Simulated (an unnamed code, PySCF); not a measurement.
Gas-phase reaction R1 + R2 → P1 + P2, each structure at its B3LYP-D3(BJ)/def2-TZVP stationary point, reached from a drawn start (curvature not checked).
P1, C2H7GaO (SMILES [CH3][Ga]([CH3])[OH]) (charge 0, multiplicity 1):
```xyz
11

C      1.38937    -1.31847     0.22773
Ga     0.17090     0.22656     0.15460
C     -1.63840     0.40814    -0.62844
O      0.87251     1.69875     0.94569
H      2.26621    -1.07562     0.82629
H      0.89049    -2.18758     0.66014
H      1.71478    -1.59359    -0.77762
H     -1.63292     1.16852    -1.41197
H     -2.34854     0.72734     0.13692
H     -1.99004    -0.52937    -1.05862
H      0.30564     2.47522     0.92528
```
P2: CH4 (SMILES C), charge 0, multiplicity 1.
R1: C3H9Ga (SMILES [CH3][Ga]([CH3])[CH3]), charge 0, multiplicity 1.
R2: H2O (SMILES O), charge 0, multiplicity 1.

P less R. No zero-point or thermal terms; no spin–orbit coupling. One arrangement of each flexible species, with no search for the lowest.

Correlated levels freeze the cores. In cc and def2 sets filled d and f shells under p-block atoms count as core. CBS(a, b) extrapolates the correlation energy as X⁻³ and adds the Hartree–Fock energy of set b.

Programs: unnamed code; PySCF for the D3/D4 terms. Each number belongs to the level named beside it.

PBE/def2-TZVPP gives -22.54 kcal/mol for the reaction energy.

Predict the shift from PBE, with its sign, for: PBE-D3(BJ)/def2-TZVPP, r2SCAN/def2-TZVPP, B3LYP/def2-TZVPP, wB97M-V/def2-TZVPP, B2PLYP/def2-TZVPP, MP2/CBS(cc-pVTZ, cc-pVQZ), CCSD(T)/CBS(cc-pVTZ, cc-pVQZ).

PBE-D3(BJ)/def2-TZVPP 0.48; r2SCAN/def2-TZVPP -1.32; B3LYP/def2-TZVPP -1.63; wB97M-V/def2-TZVPP 0.32; B2PLYP/def2-TZVPP -2.37; MP2/CBS(cc-pVTZ, cc-pVQZ) -2.65; CCSD(T)/CBS(cc-pVTZ, cc-pVQZ) -2.04 kcal/mol. 2 of 7 lie above PBE; the widest gap is to MP2/CBS(cc-pVTZ, cc-pVQZ).
